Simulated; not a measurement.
The same group exchange along the group B, Al, In.

Calculated with an electronic-structure code (gas phase, PBE0-D4/def2-TZVP geometries, no zero-point term in ΔE). CBS: MP2 limit from def2 TZ/QZ plus the TZ coupled-cluster correction, frozen cores. Elements past krypton have def2 core potentials. For Br, I, In outer-core shells are correlated without core-valence functions, which leaves a few kJ/mol of doubt a bond. Scalar relativity is left out up to krypton. One conformer a species, not always the lowest.

(1) Order these by ΔE at CCSD(T)/CBS, lowest first. (An estimate is asked.)
A. `FBCF` + `FC(F)(Br)I` → `FCBI` + `FC(F)(F)Br`
B. `F[CH2][InH][F]` + `FC(F)(Br)I` → `F[CH2][InH][I]` + `FC(F)(F)Br`
C. `F[CH2][AlH][F]` + `FC(F)(Br)I` → `F[CH2][AlH][I]` + `FC(F)(F)Br`

Largest T1 diagnostic: 0.015, for `F[CH2][InH][F]`.

## Answers

(1) B (-110.8 kJ/mol), C (+1.9 kJ/mol), A (+38.0 kJ/mol).

Wall times of runs on species here: PBE0-D4/def2-TZVP vibrational analysis (8 runs), 26 s to 2.6 min each. They ran on 2 to 4 threads of Arm Neoverse V1 or Arm Neoverse V2 (where recorded). Some shared hosts; development build.
